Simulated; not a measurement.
Results of a calculation; reference values are marked as such.
Polarisability of the actinium ion Ac+, [Rn] 7s2, at imaginary frequency. Level of theory: scalar-relativistic Kohn-Sham, LDA (Slater exchange, Perdew-Wang correlation), spin-unpolarised, spherical densities, finite nucleus; Fermi nuclear charge, rms radius 5.6697 fm (a radial shooting solver on a logarithmic mesh with Libxc functionals). Response by self-consistent Sternheimer equations with the Hartree and adiabatic LDA kernel, the relativistic mass of each level held fixed and spin-orbit coupling left out.

w (hartree),alpha1(iw) (bohr^3),alpha2(iw) (bohr^5)
0.00266,95.83,2747
0.0143,95.21,2599
0.0360,91.89,2055
0.0697,82.69,1396
0.118,66.44,960.5
0.186,47.33,682.4
0.280,31.25,469.5
0.413,20.21,302.3
0.605,13.09,182.1
0.892,8.308,103.0
1.35,4.964,54.06
2.12,2.709,25.42
3.59,1.297,10.08
6.94,0.4803,3.022
17.5,0.1095,0.5200

Static values: alpha1 = 95.85 bohr^3 (14.20 angstrom^3; uncoupled 167.3), alpha2 = 2753 bohr^5, alpha3 = 30820 bohr^7. C6 = 1350, C8 = 122400, triple-dipole C9 = 90760 atomic units. One-pole (London) frequency 4 C6 / (3 alpha1^2) = 0.196 hartree, against 0.348 for minus the highest occupied eigenvalue.

Time and hardware: the run behind this took 0.84 s (wall time) on one thread (processor not recorded).
